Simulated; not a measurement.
Results of a calculation; reference values are marked as such.
Po18+, 66 electrons, occupied as [Kr] 4d10 4f14 5s2 5p4. Level of theory: Dirac Kohn-Sham, PBE, spin-unpolarised, spherical densities, finite nucleus; open shells fill j = l - 1/2 first; Fermi nuclear charge, rms radius 5.5628 fm (a radial shooting solver on a logarithmic mesh with Libxc functionals).

Normalised radial functions P(r) = r R(r) (large component), r in bohr:

| r | 4d5/2 | 5d5/2 |
|---|---|---|
| 0.002309 | 0.0002 | 0.0001 |
| 0.003006 | 0.0005 | 0.0003 |
| 0.003946 | 0.0011 | 0.0005 |
| 0.005179 | 0.0023 | 0.0012 |
| 0.006744 | 0.0048 | 0.0024 |
| 0.008852 | 0.0101 | 0.0051 |
| 0.01162 | 0.0208 | 0.0105 |
| 0.01525 | 0.0419 | 0.0211 |
| 0.01986 | 0.0804 | 0.0404 |
| 0.02607 | 0.1512 | 0.0759 |
| 0.03421 | 0.2703 | 0.1354 |
| 0.04455 | 0.4452 | 0.2223 |
| 0.05848 | 0.6810 | 0.3381 |
| 0.07676 | 0.9203 | 0.4516 |
| 0.1007 | 1.0365 | 0.4956 |
| 0.1312 | 0.8596 | 0.3830 |
| 0.1722 | 0.2582 | 0.0536 |
| 0.226 | -0.6558 | -0.4020 |
| 0.2943 | -1.4550 | -0.7014 |
| 0.3863 | -1.7431 | -0.5591 |
| 0.5071 | -1.3997 | 0.0833 |
| 0.6656 | -0.7740 | 0.8622 |
| 0.8667 | -0.2924 | 1.2365 |
| 1.138 | -0.0645 | 1.0022 |
| 1.493 | -0.0073 | 0.4765 |
| 1.944 | -0.0004 | 0.1271 |
| 2.552 | 0.0000 | 0.0151 |

4d5/2: eigenvalue -830.20 eV, 1 radial node at r = 0.187 bohr, <r> = 0.415 bohr, 90 % of the charge inside 0.615 bohr. 5d5/2 (empty): eigenvalue -360.89 eV, 2 radial nodes at r = 0.178, 0.493 bohr, <r> = 0.932 bohr, 90 % of the charge inside 1.32 bohr.

The calculation behind this needed 0.17 s of wall time on one thread (processor not recorded).
